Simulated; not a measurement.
Results of a calculation; reference values are marked as such.
Exchange energies: the exact (Fock) value of the Kohn-Sham orbitals and density-functional approximations, as 100 (|E| - |E exact|)/|E exact|, negative where the magnitude is too small. Species: Sb [Kr] 4d10 5s2 5p3; In3+ [Kr] 4d10; Sr [Kr] 5s2; Rb [Kr] 5s1; Fe24+ [He]. Level of theory: non-relativistic Kohn-Sham, PBE, spin-polarised, spherical densities, point nucleus (a radial shooting solver on a logarithmic mesh with Libxc functionals). Every spin shell is full or empty, so the densities are truly spherical. Functionals are evaluated on that one density, not self-consistently.

functional             Sb      In3+        Sr        Rb     Fe24+
exact (hartree)  -163.751  -153.158  -101.876  -97.8067  -16.0152
LDA                 -4.82     -4.94     -5.43     -5.47    -14.20
PBEsol              -2.26     -2.32     -2.48     -2.50     -6.29
revPBE              -0.30     -0.32     -0.24     -0.24     -0.57
OPTX                +1.24     +1.20     +0.92     +0.90     -0.56
WC                  -0.86     -0.91     -0.95     -0.96     -3.99
AM05                -4.50     -4.59     -5.01     -5.04    -10.99
G96                 +0.34     +0.31     +0.32     +0.33     -0.36
APBE                +0.30     +0.27     +0.41     +0.42     -0.49
TPSS                -0.30     -0.30     -0.14     -0.12     +0.03
revTPSS             -0.93     -0.94     -0.83     -0.82     +0.02
SCAN                +0.16     +0.15     +0.23     +0.25     +0.03
MS2                 -0.60     -0.61     -0.46     -0.44     +0.04
MVS                 +0.07     +0.07     +0.03     +0.04     +0.04

Cost: 5 timed runs behind this took 0.09 to 0.32 s of wall time each (median 0.28 s), on one thread (processor not recorded).
